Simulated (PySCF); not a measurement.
A mixed set of molecules. Method used: TDDFT CAM-B3LYP/def2-SVPD, vertical, gas phase, core orbitals frozen in the response in PySCF 2.14.0, density-fitted response routines. Geometries: GFN2-xTB; one conformer of each isolated species. Triplets are in the Tamm–Dancoff approximation. 'Strongest' means the level of largest summed f among the lowest 8 singlets; it needn't be the same kind of state in each.

**Question.** Rank by computed lowest triplet energy, lowest first.
A. `CC(=O)C(=O)CO[SiH3]`
B. `FC(F)F`
C. `C=CCC(=C)C=C(F)F`
D. `C[Si@@](N)([SiH3])OC=O`
E. `[SiH3]N[SiH]1OCCO1`

**Answer.** A (2.33 eV), C (3.33 eV), D (5.38 eV), E (6.45 eV), B (10.39 eV).

```
                SMILES  T1 (eV)  f (S1)  LUMO (eV)  α (au)  f (strongest)  strongest (eV)    S1 mainly
   CC(=O)C(=O)CO[SiH3]     2.33   0.000      -1.44    82.0           0.02            5.74    H→L (97%)
      C=CCC(=C)C=C(F)F     3.33   0.499       0.19    87.9           0.50            5.90    H→L (97%)
C[Si@@](N)([SiH3])OC=O     5.38   0.002       0.84    91.9           0.09            7.94  H→L+2 (25%)
    [SiH3]N[SiH]1OCCO1     6.45   0.011       0.96    82.8           0.06            8.06    H→L (70%)
                FC(F)F    10.39   0.023       1.31    18.3           0.27           12.49    H→L (96%)
```

H and L stand for HOMO and LUMO.

Without π bonds the low states are Rydberg-like; a valence basis with one diffuse set may place them up to an eV too high.

Time and hardware: 5 timed runs behind this (TDDFT CAM-B3LYP/def2-SVPD; inputs of 5 to 17 atoms) needed 4.8 s to 2.2 min of wall time each (median 1.8 min), on one thread of Arm Neoverse N1 or Arm Neoverse V2 (where recorded). Some hosts were shared, so the times are rough.
